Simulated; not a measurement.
Results of a calculation; reference values are marked as such.
Pu I, 94 electrons, occupied as [Rn] 5f6 7s2. Level of theory: scalar-relativistic Kohn-Sham, r2SCAN, spin-unpolarised, spherical densities, finite nucleus; meta-GGA in the generalised Kohn-Sham scheme; Fermi nuclear charge, rms radius 5.8948 fm (a radial shooting solver on a logarithmic mesh with Libxc functionals).

Unscreened Slater integrals over Kohn-Sham orbitals (hartree). Empty in this configuration: 6d.

integral,value
"F0(5f,5f)",0.64984
"F2(5f,5f)",0.31132
"F4(5f,5f)",0.19981
"F6(5f,5f)",0.14550
"F0(5f,7s)",0.27180
"G3(5f,7s)",0.018102
"F0(5f,6p)",0.55301
"F2(5f,6p)",0.25046
"G2(5f,6p)",0.17999
"G4(5f,6p)",0.12946
"F0(5f,6s)",0.63391
"G3(5f,6s)",0.20550
"F0(5f,6d)",0.33456
"F2(5f,6d)",0.099170
"F4(5f,6d)",0.051845
"G1(5f,6d)",0.067757
"G3(5f,6d)",0.046072
"G5(5f,6d)",0.033457
"F0(7s,7s)",0.21496
"F0(7s,6p)",0.26725
"G1(7s,6p)",0.022809
"F0(7s,6s)",0.27236
"G0(7s,6s)",0.0089074
"F0(7s,6d)",0.23044
"G2(7s,6d)",0.096677
"F0(6p,6p)",0.50763
"F2(6p,6p)",0.27642
"F0(6p,6s)",0.55700
"G1(6p,6s)",0.34501
"F0(6p,6d)",0.32662
"F2(6p,6d)",0.13186
"G1(6p,6d)",0.13162
"G3(6p,6d)",0.081097
"F0(6s,6s)",0.63115
"F0(6s,6d)",0.33735
"G2(6s,6d)",0.058569
"F0(6d,6d)",0.25799
"F2(6d,6d)",0.12636
"F4(6d,6d)",0.080776

Derived for the open shells (J is the average intra-shell exchange parameter used in DFT+U). 5f: F4/F2 = 0.642, F6/F2 = 0.467, J = (286 F2 + 195 F4 + 250 F6)/6435 = 0.02554 hartree.

The calculation behind this took 0.23 s of wall time on one thread (processor not recorded).
